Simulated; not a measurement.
`C[Si](C)(S)Cl` + NH₃ → `C[Si](N)(S)Cl` + CH₄  (ligand exchange at the Si–C bond)

Gas-phase electronic energies from the program, PBE0-D4/def2-TZVP geometries. CBS: MP2 limit from def2 TZ/QZ plus the TZ coupled-cluster correction, frozen cores. This one scheme is used for every species. DFT in def2-TZVPP. One conformer a species, not always the lowest.

`C[Si](C)(S)Cl`:

```xyz
12

C    -1.097    0.710   -1.157
Si   -0.285   -0.319    0.156
C     1.567   -0.181    0.178
S    -1.139    0.304    2.011
Cl   -0.732   -2.309   -0.201
H    -2.181    0.580   -1.137
H    -0.736    0.412   -2.144
H    -0.871    1.769   -1.009
H     1.995   -0.806    0.964
H     1.982   -0.508   -0.779
H     1.867    0.854    0.358
H    -0.371   -0.505    2.760
```

NH₃:

```xyz
4

N     0.002   -0.120   -0.255
H    -0.937    0.112    0.043
H     0.396   -0.730    0.451
H     0.539    0.738   -0.239
```

`C[Si](N)(S)Cl`:

Cartesian coordinates in Å:
```
C 0.473 0.492 -1.340
Si -0.484 -0.216 0.079
N -0.008 0.565 1.515
S -0.274 -2.317 0.356
Cl -2.497 -0.028 -0.380
H 0.290 1.567 -1.429
H 0.167 0.017 -2.274
H 1.543 0.331 -1.198
H 0.141 1.562 1.521
H -0.359 0.239 2.401
H 1.007 -2.213 0.749
```

CH₄:

```xyz
5

C     0.000    0.000    0.000
H    -0.542   -0.305   -0.895
H     0.410    0.999   -0.146
H     0.812   -0.702    0.189
H    -0.680    0.007    0.852
```

```csv
species,r2SCAN-D4 energy (Eh)
`C[Si](C)(S)Cl`,-1228.36852
NH₃,-56.54866
`C[Si](N)(S)Cl`,-1244.44068
CH₄,-40.50108
```

(1) Work out ΔE.

Largest T1 diagnostic among the species: 0.010.

## Answers

(1) ΔE = (-1244.44068) + (-40.50108) − (-1228.36852) − (-56.54866) = -0.02458 Eh = -64.5 kJ/mol. CCSD(T)/CBS gives -62.8 kJ/mol.

In def2-TZVPP, CCSD(T) changes the Hartree–Fock value by +10.2 kJ/mol (the triples alone add +1.1 kJ/mol) and MP2 changes it by +8.9 kJ/mol.

Wall-clock times of runs on species here (4 to 12 atoms): PBE0-D4/def2-TZVPP single point (4 runs), 0.25 to 4.1 s each; r2SCAN-D4/def2-TZVPP single point (4 runs), 0.6 to 6 s each; PBE0-D4/def2-TZVP vibrational analysis (3 runs), 1.7 s to 3 min each; PBE0-D4/def2-TZVP relaxation (4 runs), 0.85 to 43 s each; CCSD(T)/def2-TZVPP single point (4 runs), 0.55 s to 3.3 min each. They ran on 2 to 4 threads of various AMD EPYC and Arm Neoverse processors (where recorded). Some hosts were shared, so the times are rough. The program was a development build.
